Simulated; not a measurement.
Pu IV, configuration [Rn] 5f5.

Method: scalar-relativistic Kohn-Sham, PBE, spin-polarised, spherical densities, point nucleus; open shells are filled with parallel spins first (spin-orbit coupling, left out, can overturn this in heavy ions); computed with a radial shooting solver on a logarithmic mesh with Libxc functionals.

Energy parts (Ry):
| part | energy |
|---|---|
| total | -59139.4492 |
| kinetic | 70326.0583 |
| electron-nucleus | -150248.8510 |
| Hartree | 21763.6957 |
| exchange-correlation | -980.3522 |

Orbitals (lengths in bohr, moments of r in powers of bohr):
| orbital | occ. | eigenvalue (Ry) | <r> |
|---|---|---|---|
| 1s down | 1 | -8999.007 | 0.01320 |
| 1s up | 1 | -8999.007 | 0.01320 |
| 2s up | 1 | -1698.013 | 0.05542 |
| 2s down | 1 | -1698.012 | 0.05542 |
| 2p up | 3 | -1398.794 | 0.05200 |
| 2p down | 3 | -1398.793 | 0.05200 |
| 3s up | 1 | -433.1330 | 0.1431 |
| 3s down | 1 | -433.0946 | 0.1430 |
| 3p up | 3 | -350.5719 | 0.1479 |
| 3p down | 3 | -350.5317 | 0.1479 |
| 3d up | 5 | -281.6560 | 0.1347 |
| 3d down | 5 | -281.6247 | 0.1347 |
| 4s up | 1 | -113.1827 | 0.3091 |
| 4s down | 1 | -113.1578 | 0.3091 |
| 4p up | 3 | -86.25555 | 0.3340 |
| 4p down | 3 | -86.23511 | 0.3341 |
| 4d up | 5 | -60.08707 | 0.3462 |
| 4d down | 5 | -60.06456 | 0.3462 |
| 4f up | 7 | -32.65452 | 0.3405 |
| 4f down | 7 | -32.61792 | 0.3404 |
| 5s up | 1 | -26.87721 | 0.6395 |
| 5s down | 1 | -26.75226 | 0.6381 |
| 5p up | 3 | -18.48684 | 0.7214 |
| 5p down | 3 | -18.32011 | 0.7194 |
| 5d up | 5 | -9.89265 | 0.8427 |
| 5d down | 5 | -9.68505 | 0.8401 |
| 6s up | 1 | -5.62415 | 1.394 |
| 6s down | 1 | -5.41335 | 1.405 |
| 6p up | 3 | -3.57156 | 1.702 |
| 6p down | 3 | -3.41099 | 1.727 |
| 5f up | 5 | -2.16766 | 1.281 |
| 5f down | 0 | -1.95422 | 1.312 |

The highest occupied level is 5f up at -29.493 eV. Summed over all electrons, <r^2> = 51.15 bohr^2, which gives a Langevin (diamagnetic) susceptibility term of -40.5 x 10^-6 cm^3/mol.

Time and hardware: the calculation behind this took 0.39 s (wall time) on one thread (processor not recorded).
